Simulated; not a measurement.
**Question.** Name a neutral molecule of C, N, Si and H with HOMO energy (PBE/def2-TZVPP) between -5.90 and -5.60 eV and size of the dipole moment (B3LYP/def2-TZVPP) between 2.60 and 2.90 D (PBE0-D4/def2-TZVP geometry).

**Answer.** `C[SiH2]C(=N)N` (-5.77 eV, 2.63 D). Other molecules can fit too; these were computed, each in one conformer that needn't be the lowest.

B3LYP here is the variant with VWN-RPA as its local correlation; programs differ in this.

Wall-clock time of a run on this molecule: PBE0-D4/def2-TZVP relaxation, 44 s. It ran on 4 threads of Arm Neoverse V1. Shared host; development build.
